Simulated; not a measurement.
The astatine ion At2+, configuration [Hg] 6p3 (the NIST ground configuration).

All-electron calculation, Dirac Kohn-Sham, BP86, spin-unpolarised, spherical densities, finite nucleus; open shells are shared between the two j in proportion to 2j + 1; Fermi nuclear charge, rms radius 5.5391 fm. Program: a radial shooting solver on a logarithmic mesh with Libxc functionals.

Energy parts (eV):
part                       energy
total                  -623709.89
kinetic                 735321.39
electron-nucleus      -1584412.34
Hartree                 236741.21
exchange-correlation    -11360.16

Orbitals (lengths in bohr, moments of r in powers of bohr; <r^-3> diverges for s and p1/2):
orbital,occ.,eigenvalue (eV),<r^-3>,<r^4>,small-component weight
1s1/2,2,-95701.27,-,2.957e-07,1.06e-01
2s1/2,2,-17350.14,-,0.00004169,2.46e-02
2p1/2,2,-16695.67,-,0.00002433,2.48e-02
2p3/2,4,-14095.08,26580,0.00004100,2.15e-02
3s1/2,2,-4247.284,-,0.001496,8.34e-03
3p1/2,2,-3948.519,-,0.001286,8.30e-03
3p3/2,4,-3362.319,6371,0.001885,7.36e-03
3d3/2,4,-2872.218,1123,0.001222,7.25e-03
3d5/2,6,-2748.950,901.6,0.001368,7.00e-03
4s1/2,2,-1014.868,-,0.03196,2.92e-03
4p1/2,2,-883.3492,-,0.03330,2.82e-03
4p3/2,4,-736.9626,1601,0.04773,2.46e-03
4d3/2,4,-522.8896,259.0,0.05336,2.26e-03
4d5/2,6,-495.5910,202.8,0.05924,2.17e-03
4f5/2,6,-216.7222,46.54,0.07882,1.81e-03
4f7/2,8,-210.2265,43.94,0.08326,1.78e-03
5s1/2,2,-204.9261,-,0.6926,8.36e-04
5p1/2,2,-157.8645,-,0.8951,7.47e-04
5p3/2,4,-128.0081,323.0,1.328,6.30e-04
5d3/2,4,-60.9037,38.23,3.058,4.44e-04
5d5/2,6,-56.9633,29.33,3.496,4.18e-04
6s1/2,2,-37.2565,-,23.22,1.63e-04
6p1/2,1,-26.0006,-,42.62,1.20e-04
6p3/2,2,-22.2148,40.28,64.47,9.74e-05

The highest occupied level is 6p3/2 at -22.215 eV. The electron density at the nucleus is 3.505e+06 e/bohr^3.

Run time: the calculation behind this took 0.14 s of wall time on one thread (processor not recorded).
